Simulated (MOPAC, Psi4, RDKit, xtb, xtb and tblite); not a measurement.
Two geometries of SMILES O=C(CC=O)C (C4H6O2), relaxed at GFN2-xTB with one dihedral held; other torsions can differ between them too.

Structure A

```
12

C     -1.5294     0.1947    -0.4174
C     -0.4581     0.5650     0.5618
O     -0.5508     1.4681     1.3513
C      0.8007    -0.2903     0.4891
C      1.4642    -0.3473    -0.8621
O      1.1093     0.2005    -1.8638
H     -2.4417     0.7450    -0.2053
H     -1.1752     0.4535    -1.4153
H     -1.7217    -0.8753    -0.3982
H      1.5360     0.0842     1.2075
H      0.5573    -1.3169     0.7774
H      2.3890    -0.9576    -0.8425
```

Structure B

```
12

C      1.7411     0.0814    -0.1766
C      0.3792     0.6205     0.1558
O      0.1409     1.7871     0.3207
C     -0.7110    -0.4374     0.2472
C     -1.8534    -0.0873    -0.6728
O     -2.4573    -0.8771    -1.3373
H      2.4664     0.8893    -0.2228
H      1.7014    -0.4299    -1.1366
H      2.0454    -0.6417     0.5775
H     -1.1200    -0.3975     1.2611
H     -0.3459    -1.4432     0.0432
H     -2.0937     0.9909    -0.6686
```

Problem. Which is lower in energy at the level DF-MP2 (frozen core)/cc-pVTZ // GFN2-xTB run with Psi4, and by how much?

Solution. B is lower, by 1.30 kJ/mol (dihedral C2–C4–C5–O6: 0° in A, 140° in B).

E(B) − E(A) in kJ/mol at the other levels, on the same two geometries: GFN2-xTB (xtb and tblite) -2.57; MMFF94 // GFN2-xTB (RDKit) -2.73; PBE/def2-TZVP // GFN2-xTB (Psi4) -4.73; PBE-D3(BJ)/def2-TZVP // GFN2-xTB (Psi4) -3.83; HF/cc-pVTZ // GFN2-xTB (Psi4) -3.40; UFF // GFN2-xTB (RDKit) -16.33; PM6, restricted, heats of formation // GFN2-xTB (MOPAC) -0.70; PM3, restricted, heats of formation // GFN2-xTB (MOPAC) -5.57; GFN1-xTB // GFN2-xTB (xtb) -3.99.
